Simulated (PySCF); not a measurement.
## Field gradients at the hydrogen positions

Compound: C5H7F3.
Structure used (GFN2-xTB), in Å, numbered top down from 1:
```xyz
15
C5H7F3 angstrom
C     -2.6164   -0.0828   -0.2449
C     -1.5661   -0.3806    0.4947
C     -0.2872    0.3981    0.4960
C      0.8768   -0.4869    0.0357
C      2.1823    0.2782    0.0413
F      2.5106    0.7277    1.2626
F      2.1568    1.3512   -0.7639
F      3.2115   -0.4807   -0.3718
H     -3.5172   -0.6710   -0.2190
H     -2.6218    0.7682   -0.9059
H     -1.5820   -1.2406    1.1510
H     -0.0814    0.7566    1.5083
H     -0.3731    1.2623   -0.1647
H      0.7068   -0.8451   -0.9813
H      0.9959   -1.3467    0.6977
```

Level: PBE0/pcSseg-1 (PySCF, non-relativistic); Q(2H) = 0.00286 b; rigid geometry, the same for H and D, with no vibrational averaging.

Problem. Rank these positions by the coupling χzz of a deuteron there, largest first.
A. H14 (methylene hydrogen)
B. H10 (vinylic hydrogen)
C. H11 (vinylic hydrogen)

Solution. B (226 kHz), C (218 kHz), A (200 kHz).

Problem. What are Vzz, η and χzz (234.96 MHz × Q × Vzz) at all hydrogens?

Solution. 
```json
{"atom": "H9", "bonded to": "C1", "bond length (Å)": "1.076", "Vzz (au)": "0.3389", "η": "0.05", "χzz (kHz)": "228"}
{"atom": "H10", "bonded to": "C1", "bond length (Å)": "1.078", "Vzz (au)": "0.3356", "η": "0.05", "χzz (kHz)": "226"}
{"atom": "H11", "bonded to": "C2", "bond length (Å)": "1.082", "Vzz (au)": "0.3242", "η": "0.06", "χzz (kHz)": "218"}
{"atom": "H12", "bonded to": "C3", "bond length (Å)": "1.094", "Vzz (au)": "0.2975", "η": "0.02", "χzz (kHz)": "200"}
{"atom": "H13", "bonded to": "C3", "bond length (Å)": "1.091", "Vzz (au)": "0.3002", "η": "0.03", "χzz (kHz)": "202"}
{"atom": "H14", "bonded to": "C4", "bond length (Å)": "1.092", "Vzz (au)": "0.2980", "η": "0.04", "χzz (kHz)": "200"}
{"atom": "H15", "bonded to": "C4", "bond length (Å)": "1.092", "Vzz (au)": "0.2988", "η": "0.04", "χzz (kHz)": "201"}
```

Problem. How does χzz go with the bond length over the 7 C–H bonds?

Solution. A straight-line fit has a slope of -17.0 kHz for each 0.01 Å, with a correlation coefficient of -1.00, over lengths from 1.076 to 1.094 Å. The longer bonds have the smaller couplings here.

Geometry: GFN2-xTB, one conformer, isolated molecule. GFN2-xTB bond lengths can be off by several hundredths of an ångström, more for odd bonds, and the gradients follow them. With so small a basis the couplings can be 20 % off.

Timing: the PBE0/pcSseg-1 NMR shielding run behind this (15 atoms in its input) took 36 s on one thread (processor not recorded).
